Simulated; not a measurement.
```yaml
crystal:
  periodic: [false, false, false]
  atoms:
    - {symbol: Br, position_ang: [0.006472, -0.006066, 2.321605]}
    - {symbol: Br, position_ang: [-0.006763, 0.005649, -2.326910]}
    - {symbol: C, position_ang: [3.214141, -0.007910, -0.007341]}
    - {symbol: C, position_ang: [4.653103, -0.008255, -0.005642]}
    - {symbol: h, position_ang: [-3.214300, 0.008425, 0.009544]}
    - {symbol: C, position_ang: [-4.653248, 0.009111, 0.015548]}
    - {symbol: C, position_ang: [0.003509, 3.214010, 0.005384]}
    - {symbol: C, position_ang: [-0.000887, 4.652959, 0.009400]}
    - {symbol: C, position_ang: [-0.002544, -3.214439, -0.012780]}
    - {symbol: C, position_ang: [0.001045, -4.653391, -0.015197]}
    - {symbol: N, position_ang: [2.053478, -0.005588, -0.008537]}
    - {symbol: N, position_ang: [-2.053651, 0.005222, 0.004062]}
    - {symbol: N, position_ang: [0.004630, 2.053346, 0.003318]}
    - {symbol: N, position_ang: [-0.004760, -2.053779, -0.009661]}
    - {symbol: V, position_ang: [-0.000094, -0.000227, -0.002861]}
    - {symbol: H, position_ang: [5.025725, 0.567172, 0.856927]}
    - {symbol: H, position_ang: [5.028374, 0.446782, -0.936286]}
    - {symbol: H, position_ang: [5.025812, -1.042571, 0.064872]}
    - {symbol: H, position_ang: [-5.023647, -0.662747, 0.806340]}
    - {symbol: H, position_ang: [-5.031492, -0.334579, -0.960588]}
    - {symbol: H, position_ang: [-5.025185, 1.028163, 0.207637]}
    - {symbol: H, position_ang: [-0.467908, 5.022558, 0.936382]}
    - {symbol: H, position_ang: [-0.567583, 5.027447, -0.858124]}
    - {symbol: H, position_ang: [1.032891, 5.029475, -0.047418]}
    - {symbol: H, position_ang: [0.317739, -5.028245, 0.971333]}
    - {symbol: H, position_ang: [0.696241, -5.024011, -0.785425]}
    - {symbol: H, position_ang: [-1.011097, -5.028514, -0.235590]}
basis:
  gaussian: {orbitals: 6-31G}
total_charge: 2
magnetization: {spin_polarized: true, initial_magnetization: 1}
hamiltonian: {xc: {name: BHLYP}, dispersion: d4}
scf: {omitted_lower_state_checks: [starts]}
output: {forces: true}
```

```sh
$ dft run in.yaml --threads 2 --pin off --events-out ev --progress --plain --max-ram 32768MiB --backend cuda --devices 0, --max-vram 18GiB
```

Shortened log:

```
Error: YAML parse error: error: line 8 column 16: `h` is not an element symbol (H … Og, case-exact)
 6 |     - {symbol: C, position_ang: [3.214141, -0.007910, -0.007341]}
 7 |     - {symbol: C, position_ang: [4.653103, -0.008255, -0.005642]}
 8 |     - {symbol: h, position_ang: [-3.214300, 0.008425, 0.009544]}
 9 |     - {symbol: C, position_ang: [-4.653248, 0.009111, 0.015548]}
10 |     - {symbol: C, position_ang: [0.003509, 3.214010, 0.005384]}
```

Q: What is wrong with this run?

A: An element symbol is wrong. The program refused the input.

Run time: the calculation behind this (27 atoms in its input) lasted 0.05 s of wall time on one NVIDIA H100 GPU, with 2 threads of AMD EPYC 7R13. The host and GPU were shared, and the program was a development build.
